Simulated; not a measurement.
The antimony ion Sb4+, 47 electrons, occupied as [Kr] 4d10 5s1 (the NIST ground configuration).

All-electron calculation, Dirac Kohn-Sham, BP86, spin-unpolarised, spherical densities, finite nucleus; Fermi nuclear charge, rms radius 4.6802 fm. Program: a radial shooting solver on a logarithmic mesh with Libxc functionals.

Energy parts (Ry):
total: -12962.05267
kinetic: 13677.50315
electron-nucleus: -31323.60169
Hartree: 5025.19135
exchange-correlation: -341.14548

Orbitals (lengths in bohr, moments of r in powers of bohr; r(max) is where P^2 peaks):
[
 {"orbital": "1s1/2", "occ.": "2", "eigenvalue (Ry)": "-2229.395", "r(max)": "0.01834", "<r>": "0.02842"},
 {"orbital": "2s1/2", "occ.": "2", "eigenvalue (Ry)": "-341.8440", "r(max)": "0.1038", "<r>": "0.1222"},
 {"orbital": "2p1/2", "occ.": "2", "eigenvalue (Ry)": "-320.0358", "r(max)": "0.07982", "<r>": "0.1032"},
 {"orbital": "2p3/2", "occ.": "4", "eigenvalue (Ry)": "-301.5184", "r(max)": "0.08443", "<r>": "0.1087"},
 {"orbital": "3s1/2", "occ.": "2", "eigenvalue (Ry)": "-69.58100", "r(max)": "0.3001", "<r>": "0.3302"},
 {"orbital": "3p1/2", "occ.": "2", "eigenvalue (Ry)": "-60.66266", "r(max)": "0.2865", "<r>": "0.3208"},
 {"orbital": "3p3/2", "occ.": "4", "eigenvalue (Ry)": "-57.24595", "r(max)": "0.2969", "<r>": "0.3321"},
 {"orbital": "3d3/2", "occ.": "4", "eigenvalue (Ry)": "-41.49066", "r(max)": "0.2425", "<r>": "0.3033"},
 {"orbital": "3d5/2", "occ.": "6", "eigenvalue (Ry)": "-40.78065", "r(max)": "0.2455", "<r>": "0.3069"},
 {"orbital": "4s1/2", "occ.": "2", "eigenvalue (Ry)": "-14.08509", "r(max)": "0.7226", "<r>": "0.7899"},
 {"orbital": "4p1/2", "occ.": "2", "eigenvalue (Ry)": "-11.06554", "r(max)": "0.7455", "<r>": "0.8307"},
 {"orbital": "4p3/2", "occ.": "4", "eigenvalue (Ry)": "-10.43108", "r(max)": "0.7699", "<r>": "0.8594"},
 {"orbital": "4d3/2", "occ.": "4", "eigenvalue (Ry)": "-5.63920", "r(max)": "0.8396", "<r>": "1.005"},
 {"orbital": "4d5/2", "occ.": "6", "eigenvalue (Ry)": "-5.54546", "r(max)": "0.8487", "<r>": "1.017"},
 {"orbital": "5s1/2", "occ.": "1", "eigenvalue (Ry)": "-3.66775", "r(max)": "1.768", "<r>": "1.941"}
]

The highest occupied level is 5s1/2 at -49.902 eV. Summed over all electrons, <r^2> = 24.79 bohr^2, which gives a Langevin (diamagnetic) susceptibility term of -19.6 x 10^-6 cm^3/mol.

Time and hardware: the run behind this took 0.15 s on one thread (processor not recorded).
